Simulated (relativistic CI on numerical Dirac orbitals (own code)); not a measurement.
# Line list: Forbidden lines, Mc51+

Method of calculation: Dirac-Coulomb-Breit CI, separate exchange-only KLI orbitals for each configuration, model QED (radiative potential, 1s self-energy scaled to tabulated hydrogen-like ionisation energies up to Z = 110 and extrapolated), unscaled Slater integrals (own radial code, finite nucleus).

Configurations in the expansion (outside the closed core [Kr] 4d10): 4f14 5s2 5p2, 4f14 5s2 5p 5d, 4f14 5s 5p3, 4f14 5s2 5d2, 4f14 5p4, 4f14 5s2 5p 5f, 4f14 5s 5p2 5d, 4f14 5s2 5p 5g, 4f14 5s2 5f2, 4f14 5s 5p2 5f, 4f14 5p2 5d2, 4f12 5s2 5p4, 4f14 5s2 5d 5f, 4f14 5s 5p2 5g, 4f14 5s2 5p 6s, 4f14 5s2 5g2, 4f13 5s2 5p3, 4f14 5s 5p 5d2, 4f14 5p3 5d, 4f14 5s2 5d 6s, 4f13 5s 5p4, 4f14 5p2 5f2, 4f14 5s2 5d 5g, 4f14 5s2 5p 6p, 4f14 5s 5p 5d 5f, 4f14 5p3 5f, 4f14 5s2 5f 6s, 4f14 5p2 5g2, 4f14 5s 5p 5d 6s, 4f14 5s2 5f 5g, 4f13 5s2 5p 5d2, 4f14 5p3 6s, 4f14 5s2 5p 6d, 4f13 5s 5p3 5d, 4f14 5s 5p2 6s, 4f13 5s2 5p2 5d. Levels of other configurations are missing.

```csv
λ vac (nm),Lower,Upper,Type,A (s⁻¹),E lower (eV),E upper (eV)
1.4114,4f14 5s2 5p2 3P_1 [2],4f13 5s2 5p3 3F_3 [177],E2,1.57e+08,321.41,1199.87
1.4144,4f14 5s2 5p2 1D_2 [3],4f13 5s2 5p3 3P_0 [182],E2,4.13e+08,325.01,1201.60
1.4150,4f14 5s2 5p2 1D_2 [3],4f13 5s2 5p3 3P_1 [180],E2,2.52e+08,325.01,1201.21
1.4160,4f14 5s2 5p2 1D_2 [3],4f13 5s2 5p3 3G_4 [179],E2,2.06e+08,325.01,1200.59
1.4195,4f14 5s2 5p2 3P_0 [1],4f13 5s2 5p3 3F_2 [36],E2,3.20e+08,0.00,873.41
1.4199,4f14 5s2 5p2 3P_1 [2],4f13 5s2 5p3 3G_3 [171],E2,7.59e+07,321.41,1194.58
1.4201,4f14 5s2 5p2 3P_1 [2],4f13 5s2 5p3 5F_1 [170],E2,2.75e+08,321.41,1194.46
1.4701,4f14 5s2 5p2 3P_1 [2],4f13 5s2 5p3 3D_3 [157],E2,7.98e+07,321.41,1164.76
1.4751,4f14 5s2 5p2 1D_2 [3],4f13 5s2 5p3 3G_4 [158],E2,5.07e+07,325.01,1165.55
1.4825,4f14 5s2 5p2 3P_1 [2],4f13 5s2 5p3 1D_2 [156],E2,2.63e+08,321.41,1157.74
1.4840,4f14 5s2 5p2 3P_1 [2],4f13 5s2 5p3 1P_1 [154],E2,3.57e+08,321.41,1156.86
1.4889,4f14 5s2 5p2 1D_2 [3],4f13 5s2 5p3 1D_2 [156],E2,7.03e+08,325.01,1157.74
1.4892,4f14 5s2 5p2 1D_2 [3],4f13 5s2 5p3 1F_3 [155],E2,1.10e+09,325.01,1157.56
1.4905,4f14 5s2 5p2 1D_2 [3],4f13 5s2 5p3 1P_1 [154],E2,3.23e+08,325.01,1156.86
1.4908,4f14 5s2 5p2 3P_1 [2],4f13 5s2 5p3 3F_2 [150],E2,7.16e+08,321.41,1153.09
1.4914,4f14 5s2 5p2 3P_1 [2],4f13 5s2 5p3 3F_3 [149],E2,1.11e+09,321.41,1152.74
1.4915,4f14 5s2 5p2 1D_2 [3],4f13 5s2 5p3 3F_4 [152],E2,1.04e+09,325.01,1156.30
1.4973,4f14 5s2 5p2 1D_2 [3],4f13 5s2 5p3 3F_2 [150],E2,8.55e+07,325.01,1153.09
1.4975,4f14 5s2 5p2 3P_0 [1],4f13 5s2 5p3 3D_2 [27],E2,1.24e+09,0.00,827.92
1.5002,4f14 5s2 5p2 1D_2 [3],4f13 5s2 5p3 3F_4 [148],E2,1.62e+08,325.01,1151.44
2.2527,4f14 5s2 5p2 3P_2 [12],4f13 5s2 5p3 3F_3 [177],E2,1.27e+08,649.49,1199.87
2.2672,4f14 5s2 5p2 1D_2 [3],4f13 5s2 5p3 3G_4 [35],E2,1.09e+08,325.01,871.88
3.7790,4f14 5s2 5p2 3P_1 [2],4f14 5s2 5p2 3P_2 [12],M1,1.31e+08,321.41,649.49
3.8148,4f14 5s2 5p2 3P_0 [1],4f14 5s2 5p2 1D_2 [3],E2,8.31e+07,0.00,325.01
3.8210,4f14 5s2 5p2 1D_2 [3],4f14 5s2 5p2 3P_2 [12],M1,1.30e+08,325.01,649.49
3.8210,4f14 5s2 5p2 1D_2 [3],4f14 5s2 5p2 3P_2 [12],E2,1.47e+08,325.01,649.49
3.8249,4f13 5s2 5p3 3G_4 [35],4f13 5s2 5p3 3H_4 [174],M1,2.05e+08,871.88,1196.03
3.8252,4f13 5s2 5p3 3G_5 [26],4f13 5s2 5p3 5F_5 [147],M1,1.80e+08,827.03,1151.15
3.8575,4f14 5s2 5p2 3P_0 [1],4f14 5s2 5p2 3P_1 [2],M1,1.70e+08,0.00,321.41
3.9223,4f14 5s2 5p 5d 3F°_3 [9],4f14 5s2 5p 5d 3F°_4 [38],M1,1.29e+08,564.40,880.50
```

Terms are leading LS components. Brackets give the number of a level in order of energy, since labels repeat. The list gives strong lines, with weight on those to low levels, among the lowest 400 of 3099 levels, so that lines to higher ones, which can be the strongest, are missing. Levels whose partners in the same complex of configurations lie outside the list can be far off, and so can their lines. Rates are taken at the computed energies, electric ones in the length gauge.

At this charge energies of transitions that change n are usually good to better than 1 %, and those within a shell (Δn = 0) to a few per cent.

LS names give the leading component of a level, which can be under half, so a name can repeat, a term be missing and a line seem to break the LS rules.

Time and hardware: the run behind this took 3.3 s of wall time on one thread (processor not recorded).
